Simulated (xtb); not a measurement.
xtb input (GFN1-xTB):

```bash
xtb mol.xyz --gfn 1 --sp --chrg 0 --uhf 1
```
mol.xyz:
```
18

C      2.24262763    -0.00566667     0.73043253
C      1.09815362    -0.01679989     0.05629366
C      0.40367906    -1.29785959    -0.34622760
C     -1.05031003    -1.27317105    -0.00696194
C     -1.82999724    -0.02875553    -0.24675906
C     -1.07008264     1.22262835     0.21737168
C      0.36222219     1.23479356    -0.33441142
H      2.72315958     0.92347931     1.01274829
H      2.73995314    -0.92335144     1.02060320
H      0.90007446    -2.16115611     0.09976550
H      0.51957306    -1.41040172    -1.44130895
H     -1.56370876    -2.20647070     0.18403412
H     -2.03422368     0.08031547    -1.32706362
H     -2.80761766    -0.08498999     0.23696869
H     -1.02898070     1.23544722     1.30984975
H     -1.60173557     2.12306750    -0.09890164
H      0.31361398     1.29644264    -1.42940643
H      0.90213684     2.11660286     0.01428380
```

End of the output:

```
         :::::::::::::::::::::::::::::::::::::::::::::::::::::
         ::                     SUMMARY                     ::
         :::::::::::::::::::::::::::::::::::::::::::::::::::::
         :: total energy             -20.648391677266 Eh    ::
         :: gradient norm              0.012665266872 Eh/a0 ::
         :: HOMO-LUMO gap              2.679534063769 eV    ::
         ::.................................................::
         :: SCC energy               -20.952854102027 Eh    ::
         :: -> electrostatic           0.001175008098 Eh    ::
         :: repulsion energy           0.312122403802 Eh    ::
         :: dispersion energy         -0.007659979041 Eh    ::
         :: halogen bond corr.         0.000000000000 Eh    ::
         :: add. restraining           0.000000000000 Eh    ::
         :: total charge               0.000000000000 e     ::
         :::::::::::::::::::::::::::::::::::::::::::::::::::::

           -------------------------------------------------
          |                Property Printout                |
           -------------------------------------------------

    * Orbital Energies and Occupations

         #    Occupation            Energy/Eh            Energy/eV
      -------------------------------------------------------------
         1        2.0000           -0.6639973             -18.0683
       ...           ...                  ...                  ...
         8        2.0000           -0.5581487             -15.1880
         9        2.0000           -0.5455228             -14.8444
        10        2.0000           -0.5364470             -14.5975
        11        2.0000           -0.5295852             -14.4107
        12        2.0000           -0.5231815             -14.2365
        13        2.0000           -0.5079034             -13.8208
        14        2.0000           -0.5033176             -13.6960
        15        2.0000           -0.4888577             -13.3025
        16        2.0000           -0.4777002             -12.9989
        17        2.0000           -0.4666233             -12.6975
        18        2.0000           -0.4542598             -12.3610
        19        2.0000           -0.4236047             -11.5269
        20        1.0000           -0.3305306              -8.9942 (HOMO)
        21                         -0.2320596              -6.3147 (LUMO)
        22                         -0.1153601              -3.1391
        23                         -0.1127877              -3.0691
        24                         -0.1111685              -3.0250
        25                         -0.1048738              -2.8538
        26                         -0.1012991              -2.7565
        27                         -0.0848888              -2.3099
        28                         -0.0696419              -1.8951
        29                         -0.0579174              -1.5760
        30                         -0.0529700              -1.4414
        31                         -0.0475808              -1.2947
       ...                                ...                  ...
        50                          0.5998664              16.3232
      -------------------------------------------------------------
                  HL-Gap            0.0984711 Eh            2.6795 eV
             Fermi-level           -0.3291814 Eh           -8.9575 eV

  Mulliken/CM5 charges         n(s)   n(p)   n(d)
     1C    -0.11271 -0.21278   1.043  3.070  0.000
     2C     0.01789 -0.00531   1.095  2.887  0.000
     3C    -0.03580 -0.13465   1.025  3.011  0.000
     4C    -0.08958 -0.15378   1.082  3.008  0.000
     5C    -0.03206 -0.13658   1.024  3.008  0.000
     6C    -0.03963 -0.14832   1.030  3.009  0.000
     7C    -0.04915 -0.15286   1.028  3.021  0.000
     8H     0.03076  0.08417   0.969  0.000  0.000
     9H     0.03064  0.08405   0.969  0.000  0.000
    10H     0.03163  0.08762   0.968  0.000  0.000
    11H     0.04373  0.09835   0.956  0.000  0.000
    12H     0.02918  0.08385   0.971  0.000  0.000
    13H     0.03459  0.08899   0.965  0.000  0.000
    14H     0.02837  0.08306   0.972  0.000  0.000
    15H     0.02685  0.08274   0.973  0.000  0.000
    16H     0.02453  0.07897   0.975  0.000  0.000
    17H     0.03020  0.08604   0.970  0.000  0.000
    18H     0.03057  0.08642   0.969  0.000  0.000

Wiberg/Mayer (AO) data.
largest (>0.10) Wiberg bond orders for each atom

 ---------------------------------------------------------------------------
     #   Z sym  total        # sym  WBO       # sym  WBO       # sym  WBO
 ---------------------------------------------------------------------------
     1   6 C    3.992 --     2 C    1.936     9 H    0.977     8 H    0.976
     2   6 C    3.986 --     1 C    1.936     7 C    1.013     3 C    0.993
     3   6 C    3.998 --     4 C    1.056     2 C    0.993    10 H    0.970
                            11 H    0.926
     4   6 C    3.280 --     5 C    1.068     3 C    1.056    12 H    0.979
     5   6 C    3.999 --     4 C    1.068     6 C    0.988    14 H    0.972
                            13 H    0.940
     6   6 C    3.997 --     7 C    0.992     5 C    0.988    15 H    0.981
                            16 H    0.980
     7   6 C    3.998 --     2 C    1.013     6 C    0.992    18 H    0.976
                            17 H    0.967
     8   1 H    1.004 --     1 C    0.976
     9   1 H    1.004 --     1 C    0.977
    10   1 H    1.009 --     3 C    0.970
    11   1 H    1.007 --     3 C    0.926
    12   1 H    1.002 --     4 C    0.979
    13   1 H    1.005 --     5 C    0.940
    14   1 H    1.010 --     5 C    0.972
    15   1 H    1.008 --     6 C    0.981
    16   1 H    1.007 --     6 C    0.980
    17   1 H    1.005 --     7 C    0.967
    18   1 H    1.006 --     7 C    0.976
 ---------------------------------------------------------------------------

Topologies differ in total number of bonds
Writing topology from bond orders to xtbtopo.mol

 dipole moment from electron density (au)
     X       Y       Z
  -0.1774   0.1015  -0.3018  total (Debye):    0.926

           -------------------------------------------------
          | TOTAL ENERGY              -20.648391677266 Eh   |
          | GRADIENT NORM               0.012665266872 Eh/α |
          | HOMO-LUMO GAP               2.679534063769 eV   |
           -------------------------------------------------

------------------------------------------------------------------------
Note: The following floating-point exceptions are signalling: IEEE_DENORMAL
normal termination of xtb
------------------------------------------------------------------------
 total:
 SCF:
```
